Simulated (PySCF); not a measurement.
Excitations are Tamm–Dancoff values on a coarser integration grid. The basis has no diffuse functions, so Rydberg states are missing or too high.

Z-matrix (Å, degrees):
```
C
H 1 1.0886
Si 1 1.7118 2 116.50
H 3 1.4757 1 121.20 2 175.75
H 3 1.4770 4 112.52 1 177.75
Si 1 1.8716 2 115.89 3 164.93
O 6 1.6670 1 103.92 2 162.77
H 7 0.9641 6 120.64 1 -8.66
```
Charge 0, multiplicity 1.

**Question.** What S1–T1 gap (TDA), vertical ionisation energy (Delta-SCF) and dipole moment does TPSSh-D3(BJ)/def2-TZVP // B3LYP-D3(BJ)/def2-TZVP in PySCF give?

**Answer.** 
| Property | Value |
|---|---|
| S1–T1 gap (TDA) | 0.83 eV |
| vertical ionisation energy (Delta-SCF) | 8.07 eV |
| dipole moment | 3.62 D |
